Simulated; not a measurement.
Reactions of C$_{2}$H$_{10}$OSi$_{2}$, SMILES `CC[SiH2]O[SiH3]`.

Computed with an electronic-structure code on PBE0-D4/def2-TZVP structures; ΔE is electronic, products minus reactants. CCSD(T)/CBS is the MP2 limit (def2-TZVPP, def2-QZVPP) plus CCSD(T) − MP2 in def2-TZVPP, frozen cores. This one scheme is used for every species. Functionals use def2-TZVPP. Elements past krypton have def2 core potentials. For Ge, Se, Sn outer-core shells are correlated without core-valence functions, which leaves a few kJ/mol of doubt a bond. Scalar relativity is left out up to krypton. One conformer a species, not always the lowest.

| reaction | MP2/CBS(def2) (kJ/mol) | r2SCAN-D4 (kJ/mol) | B2PLYP (kJ/mol) | CCSD(T)/CBS(def2) (kJ/mol) |
| --- | --- | --- | --- | --- |
| `CC[SiH2]O[SiH3]` + `N[BH][GeH3]` → `CN[BH][GeH3]` + `C[SiH2]O[SiH3]` | 21 | 18 | 17 | 19 |
| `CC[SiH2]O[SiH3]` + `BN` → `BN[SiH3]` + `CC[SiH2]O` | 68 | 69 | 70 | 68 |
| `CC[SiH2]O[SiH3]` + `[OH][GeH]([F])[F]` → `CC[SiH2]O` + `[F][GeH]([F])[O][SiH3]` | 9 | 10 | 8 | 8 |
| `CC[SiH2]O[SiH3]` + `COB(N)O` → `COB(N)O[SiH3]` + `CC[SiH2]O` | 18 | 17 | 16 | 17 |
| `CC[SiH2]O[SiH3]` + CH₃SH → `CC[SiH2]CS` + silanol | 112 | 113 | 120 | 113 |
| `CC[SiH2]O[SiH3]` + `[F][SnH2][SH]` → `[SiH3]O[SiH2]S` + `C[CH2][SnH2][F]` | 6 | 12 | 11 | 9 |
| `CC[SiH2]O[SiH3]` + `[SiH3][GeH3]` → `[SiH3][SiH2][GeH3]` + `CC[SiH2]O` | 104 | 91 | 103 | 98 |
| `CC[SiH2]O[SiH3]` + dimethylamine → `CCN(C)C` + disiloxane | 50 | 53 | 50 | 50 |
| `CC[SiH2]O[SiH3]` + `N[SiH](N)Cl` → `N[SiH](Cl)N[SiH3]` + `CC[SiH2]O` | 52 | 53 | 56 | 52 |
| `CC[SiH2]O[SiH3]` + H₂Se → `CC[SiH2][SeH]` + silanol | 39 | 43 | 48 | 44 |

Largest T1 diagnostic: 0.013, for `[F][SnH2][SH]`.

Wall-clock times of runs on species here (3 to 16 atoms): PBE0-D4/def2-TZVPP single point (26 runs), 0.35 to 9 s each on 2 to 4 threads, plus one NVIDIA H100 GPU for 3 of the runs; PBE0-D4/def2-TZVP vibrational analysis (19 runs), 4.5 s to 6.1 min each on 2 to 4 threads, plus one NVIDIA H100 GPU for one of the runs. They ran on various AMD EPYC, Arm Neoverse and Intel Xeon processors (where recorded). Some hosts and some GPUs were shared, and the program was a development build.
